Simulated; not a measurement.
The curium ion Cm2+, 94 electrons, occupied as [Rn] 5f6 7p2 (not the ground configuration). Method: Dirac Kohn-Sham, PBEsol, spin-unpolarised, spherical densities, finite nucleus; open shells are shared between the two j in proportion to 2j + 1; Fermi nuclear charge, rms radius 5.8153 fm; computed with a radial shooting solver on a logarithmic mesh with Libxc functionals.

Radial electron density D(r) = 4 pi r^2 rho(r):

r (bohr)  D(r) (e/bohr)
0.0016            50.73
0.001878          60.50
0.002203          71.47
0.002586          83.50
0.003034          96.32
0.003561          109.5
0.004179          122.3
0.004904          134.0
0.005754          143.5
0.006753          150.0
0.007925          152.7
0.0093            151.4
0.01091           146.7
0.01281           140.2
0.01503           134.7
0.01764           133.2
0.0207            138.3
0.02429           150.3
0.0285            166.6
0.03345           181.3
0.03925           187.8
0.04606           182.3
0.05405           168.1
0.06343           154.9
0.07444           153.7
0.08735           166.6
0.1025            181.6
0.1203            181.2
0.1412            158.8
0.1657            129.5
0.1944            116.3
0.2281            124.9
0.2677            135.3
0.3142            124.9
0.3687            94.37
0.4327            64.16
0.5077            49.05
0.5958            45.20
0.6992            41.32
0.8206            33.34
0.9629            24.68
1.13              18.38
1.326             13.98
1.556             9.989
1.826             6.168
2.143             3.216
2.515             1.576
2.951            0.9811
3.463            0.8324
4.064            0.6878
4.769            0.4429
5.597            0.2057
6.568           0.06799
7.708           0.01547
9.045          0.002277
10.61         0.0002046

D(r) has 4 maxima, at r = 0.00812, 0.0396, 0.111, 0.272 bohr, and minima at 0.0169, 0.0698, 0.196 bohr, inside which lie 2.09, 10.87, 30.28 electrons.

The run behind this took 0.23 s on one thread (processor not recorded).
